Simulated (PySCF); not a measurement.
Ga(H)(F)2(AsH3) (AsF2GaH4), SMILES [AsH3].[GaH]([F])[F] (of its parts, which are bonded in the computed structure), neutral, multiplicity 1. Atoms are numbered in the order given.

```xyz
8

Ga    -1.1119     0.3348     0.0000
H     -1.4777     1.8432     0.0000
F     -1.2530    -0.6532     1.4627
F     -1.2530    -0.6532    -1.4627
As     1.5651     0.0042     0.0000
H      2.4667     0.4308    -1.1405
H      1.9182    -1.4656     0.0000
H      2.4667     0.4308     1.1405
```

Geometry optimised at B3LYP-D3(BJ)/def2-SVP. The structure was generated by enumeration; whether it is a known compound was not checked.

Two levels are set side by side: PBE/pcSseg-1 (PySCF) and PBE0/pcSseg-1 (PySCF). GIAO shifts against AsH3 (⁷⁵As), CFCl3 (¹⁹F), TMS (¹H) at the same level; non-relativistic, no solvent, atoms listed together averaged. Differences are taken from unrounded values.

| quantity | PBE0 | PBE | PBE minus PBE0 |
|---|---|---|---|
| δ(¹H) of H2 (ppm) | 5.34 | 5.72 | 0.38 |
| δ(¹⁹F) of F3, F4 (ppm) | -173.6 | -169.8 | 3.8 |
| δ(⁷⁵As) of As5 (ppm) | 117.3 | 118.9 | 1.6 |

Rough cost on one machine, each run with all the roots and properties that it gave: PBE0 against PBE within a factor of 2.
